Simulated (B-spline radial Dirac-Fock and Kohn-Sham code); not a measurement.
# Magnetic form factor of the 4f shell of Md⁴⁵⁺

System: mendelevium as Md⁴⁵⁺ in the configuration [Kr] 4d10 4f10.

The run's input, task.json:

```json
{"items": [{
  "Z": 101,
  "q": 45,
  "cfg": [[1, 0, 2], [2, 0, 2], [2, 1, 6], [3, 0, 2], [3, 1, 6], [3, 2, 10], [4, 0, 2], [4, 1, 6], [4, 2, 10], [4, 3, 10]],
  "A": 258,
  "rrms": 5.8921,
  "do": ["scatter"],
  "s": [0.0, 0.05, 0.1, 0.15, 0.2, 0.25, 0.3, 0.35, 0.4, 0.45, 0.5, 0.6, 0.7, 0.8, 0.9, 1.0, 1.1, 1.2, 1.4, 1.6, 1.8, 2.0, 2.5, 3.0, 3.5, 4.0, 5.0, 6.0],
  "pz": [0, 0.1, 0.15, 0.21, 0.31, 0.45, 0.66, 0.97, 1.4, 2.1, 3.0, 4.4, 6.4, 9.3, 14.0, 20.0, 29.0, 42.0, 62.0, 90.0, 130.0],
  "hv_scatter": [2000, 5000, 8047.8, 17479.3, 30000, 100000, 200000, 1000000]
}]}
```

Launch: `python xray_run.py task.json out`

Calculated with an atomic code on a B-spline grid, using relativistic Hartree-Fock (Dirac-Fock) wave functions, averaged over the configuration. ⟨j_K⟩ is the integral of the 4f radial density with the spherical Bessel function j_K(4πsr), s = sin θ/λ.

Hund's rules give S = 2, L = 6, J = 8 for 4f10, so g = 1.250, and the dipole approximation is F = ⟨j0⟩ + C₂⟨j2⟩ with C₂ = (2 − g)/g = 0.600.

```
s (Å⁻¹)    ⟨j0⟩    ⟨j2⟩    ⟨j4⟩    ⟨j6⟩  F (dipole)
      0  1.0000  0.0000  0.0000  0.0000      1.0000
   0.05  0.9984  0.0006  0.0000  0.0000      0.9988
    0.1  0.9936  0.0026  0.0000  0.0000      0.9951
   0.15  0.9856  0.0057  0.0000  0.0000      0.9891
    0.2  0.9746  0.0101  0.0000  0.0000      0.9807
   0.25  0.9606  0.0156  0.0001  0.0000      0.9700
    0.3  0.9438  0.0222  0.0002  0.0000      0.9571
   0.35  0.9242  0.0298  0.0004  0.0000      0.9421
    0.4  0.9021  0.0383  0.0006  0.0000      0.9251
   0.45  0.8777  0.0476  0.0010  0.0000      0.9063
    0.5  0.8512  0.0576  0.0014  0.0000      0.8857
    0.6  0.7926  0.0790  0.0028  0.0001      0.8400
    0.7  0.7283  0.1017  0.0050  0.0002      0.7893
    0.8  0.6602  0.1246  0.0080  0.0003      0.7349
    0.9  0.5901  0.1468  0.0120  0.0006      0.6782
      1  0.5199  0.1673  0.0169  0.0011      0.6203
    1.1  0.4511  0.1857  0.0229  0.0018      0.5625
    1.2  0.3851  0.2012  0.0297  0.0027      0.5058
    1.4  0.2654  0.2224  0.0453  0.0056      0.3989
    1.6  0.1665  0.2303  0.0624  0.0100      0.3047
```

Radial moments of the shell: ⟨r²⟩ = 0.08717, ⟨r⁴⟩ = 0.01221, ⟨r⁶⟩ = 0.002522 in powers of bohr.
